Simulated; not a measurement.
**Question.** Name a neutral molecule of C, F, Si and H with LUMO energy (B3LYP/def2-TZVPP) between 0.45 and 0.75 eV and HOMO energy (B3LYP/def2-TZVPP) between -8.85 and -8.55 eV (PBE0-D4/def2-TZVP geometry).

**Answer.** `C[Si](C)(F)F` (0.59 eV, -8.76 eV). Other molecules can fit too; these were computed, each in one conformer that needn't be the lowest.

B3LYP here is the variant with VWN-RPA as its local correlation; programs differ in this.

Wall-clock time of a run on this molecule: PBE0-D4/def2-TZVP vibrational analysis, 2 min. It ran on 4 threads of Arm Neoverse V2. Shared host; development build.
